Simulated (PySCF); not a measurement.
## Static response to an electric field

C2H3BN2O2S.
Numbering: `[OH:1][B:2]([OH:3])[c:4]1[n:5][cH:6][s:7][n:8]1` (hydrogens: H9 on O1; H10 on O3; H11 on C6)

Cartesian coordinates in Å at the PBE0-D3(BJ)/def2-SVP level; atoms count from 1:
```
atom  x, y, z in Å
O1     1.9414   -0.1286    1.1119
B2     1.3045    0.0530   -0.0703
O3     1.9839    0.2537   -1.2177
C4    -0.2800    0.0254   -0.0722
N5    -1.0808    0.2035   -1.1676
C6    -2.3254    0.1168   -0.8077
S7    -2.5050   -0.1828    0.8784
N8    -0.8654   -0.1902    1.0926
H9     1.2898   -0.2589    1.8153
H10    2.9365    0.2425   -1.0719
H11   -3.1742    0.2217   -1.4882
```

Level: wB97X-D/def2-SVPD (PySCF), static field, nuclei fixed, core orbitals frozen in the response. The polarisability tensor in these axes (au):

```
x   94.84  1.69 -4.70
y    1.69 48.34 -4.94
z   -4.70 -4.94 75.56
```

Q: Give the principal values, the mean and the anisotropy Δα = √{½[(α1 − α2)² + (α2 − α3)² + (α1 − α3)²]}.

A: Principal values 47.45, 75.19 and 96.09 au; mean 72.91 au = 10.80 Å³ = 12.02 × 10⁻⁴⁰ C²·m²/J; Δα = 42.26 au (58 % of the mean).

Q: What is the dipole moment, and where does it point?

A: (-1.66, -0.14, 0.61) D, 1.77 D in size, pointing from the negative to the positive side. Measured along this direction, the outermost atoms are H10 at the negative end and S7 at the positive end.

Q: Orientational against electronic polarisability at 250 K (dilute gas, rigid molecules)?

A: In Gaussian units μ²/3kT = 30.32 Å³ against 10.80 Å³, a ratio of 2.81; the Debye molar polarisation (4π/3)N_A(α + μ²/3kT) is 103.7 cm³/mol, leaving out the vibrational part.

Q: Find the Langevin capture rate constant for H3+ (3.023 u) meeting this molecule (130.001 u), k = 2.342 × 10⁻⁹ cm³/s × √(α in Å³ / reduced mass in u).

A: The reduced mass is 2.95 u, so k = 4.48 × 10⁻⁹ cm³/s. The formula leaves out the permanent dipole, which adds to the capture rate.

Q: Sum over states: ᾱ = Σ f/ω², ω in Eh. What share falls to these 6 lowest TDDFT singlets (eV, f)? 5.05, 0.0005; 5.84, 0.1178; 6.02, 0.0014; 6.37, 0.0000; 6.49, 0.0093; 6.55, 0.0032.

A: They add up to 2.82 au, 3.9 % of the 72.91 au; the largest single term is 2.56 au, from the state at 5.84 eV. Terms in order: 0.02, 2.56, 0.03, 0.00, 0.16, 0.05 au. Higher excitations give the rest. The strengths listed sum to 0.132.

Q: What would n − 1 = 2πNα be for an ideal gas of these molecules at 400 K and 1 atm, electronic part alone?

A: N = p/kT = 1.8347 × 10¹⁹ cm⁻³, so n − 1 = 2π × N × 10.80 × 10⁻²⁴ cm³ = 1246 × 10⁻⁶ at long wavelengths, for an ideal gas.

Q: Along which axes do the principal values lie, and how far do the nuclei extend along each?

A: Largest value along (0.97, 0.06, -0.24), where the nuclei span 5.83 Å; middle along (0.24, -0.16, 0.96), 4.32 Å; least along (-0.02, 0.99, 0.17), 0.03 Å. The response follows the extents in order.

One conformer (not necessarily the lowest) at the PBE0-D3(BJ)/def2-SVP geometry, without solvent, vibrations or thermal averaging.

Note: wB97X-D ran without an empirical dispersion term, which enters the total energy and its gradient alone.

The TDDFT wB97X-D/def2-SVPD run behind this (11 atoms in its input) took 32 s of wall time on one thread (processor not recorded).
